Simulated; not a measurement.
Species: C12H36MoZn12, charge 0, multiplicity 1, gas phase. Level: PBE-D3(BJ)/def2-SVP. The multiplicity was assumed; other spin states weren't computed. def2 core potentials replace the inner electrons of Mo. 1 Ha = 27.2114 eV.

Relaxed geometry of the parent:
```xyz
61

Mo     0.0005     0.0003    -0.0008
Zn    -0.0380     1.3079     2.2841
C     -0.0596     2.2896     3.9795
H      0.3206     3.3240     3.8450
H     -1.0892     2.3558     4.3895
H      0.5775     1.7896     4.7388
Zn     0.0729     1.4683    -2.1850
C      0.1401     2.5585    -3.8114
H      1.1060     2.4209    -4.3413
H     -0.6752     2.2824    -4.5124
H      0.0336     3.6379    -3.5741
Zn    -0.0682    -1.4591     2.1891
C     -0.1150    -2.5317     3.8282
H     -1.1551    -2.6503     4.1980
H      0.3021    -3.5457     3.6545
H      0.4798    -2.0527     4.6342
Zn     0.0356    -1.2996    -2.2902
C      0.0510    -2.2587    -3.9986
H     -0.0889    -3.3494    -3.8459
H     -0.7641    -1.9011    -4.6623
H      1.0136    -2.1104    -4.5316
Zn     1.4118     2.2198     0.1105
C      2.4445     3.8833     0.1795
H      2.7386     4.2102    -0.8401
H      1.8512     4.7011     0.6399
H      3.3716     3.7572     0.7771
Zn     1.3563    -2.2556    -0.0467
C      2.3677    -3.9339    -0.0774
H      1.7010    -4.7983    -0.2801
H      3.1492    -3.9145    -0.8658
H      2.8709    -4.1133     0.8958
Zn    -1.3605     2.2534     0.0509
C     -2.3681     3.9326     0.1092
H     -3.4610     3.7456     0.0509
H     -2.1676     4.4821     1.0530
H     -2.0913     4.5964    -0.7366
Zn    -1.4074    -2.2213    -0.1170
C     -2.4526    -3.8764    -0.2078
H     -1.7942    -4.7679    -0.1391
H     -3.1875    -3.9314     0.6226
H     -3.0139    -3.9412    -1.1635
Zn     2.2052    -0.0808     1.4365
C      3.8397    -0.1652     2.5133
H      4.6389    -0.7217     1.9801
H      4.2259     0.8507     2.7399
H      3.6523    -0.6813     3.4784
Zn    -2.2706    -0.0255     1.3300
C     -3.9663    -0.0564     2.3117
H     -4.6125    -0.8889     1.9618
H     -3.7967    -0.1926     3.4004
H     -4.5264     0.8917     2.1705
Zn     2.2714     0.0194    -1.3318
C      3.9643     0.0322    -2.3185
H      3.7890     0.0207    -3.4148
H      4.5586     0.9388    -2.0785
H      4.5804    -0.8557    -2.0638
Zn    -2.2043     0.0761    -1.4383
C     -3.8455     0.1251    -2.5071
H     -4.6728    -0.4042    -1.9892
H     -4.1731     1.1697    -2.6914
H     -3.6941    -0.3632    -3.4926
```

```json
[
 {"state (all at the geometry of the parent)": "parent, N electrons", "total energy (Ha)": "-21892.97211"},
 {"state (all at the geometry of the parent)": "N − 1 electrons", "total energy (Ha)": "-21892.70743"},
 {"state (all at the geometry of the parent)": "N + 1 electrons", "total energy (Ha)": "-21893.03184"}
]
```

The Kohn–Sham HOMO–LUMO gap of the parent is 2.48 eV, and the atom farthest from the centroid lies 5.1 Å from it.

Question: Work out the vertical ionisation energy, the vertical electron affinity and the fundamental gap. Read what the fundamental gap exceeds the Kohn–Sham gap by as a charging energy e²/C, and give C and the radius of a conducting sphere of that capacitance.

Answer: IE = E(N − 1) − E(N) = 0.26468 Ha = 7.20 eV. EA = E(N) − E(N + 1) = 0.05973 Ha = 1.63 eV. Both are measured against an electron at rest far away. Fundamental gap IE − EA = 5.57 eV. The basis has no diffuse functions, which puts the anion too high, so the affinity is too small and the gap too large. Charging energy U = 5.57 − 2.48 = 3.09 eV. C = e²/U = 0.1602 aF·eV / 3.09 eV = 0.052 aF. A sphere has C = 4πε₀R, so R = 14.40 eV·Å / U = 4.7 Å, against 5.1 Å to the farthest nucleus. The reading is a model: it holds as far as a semilocal functional adds the electron as a classical charge, and a dielectric around the species lowers U.
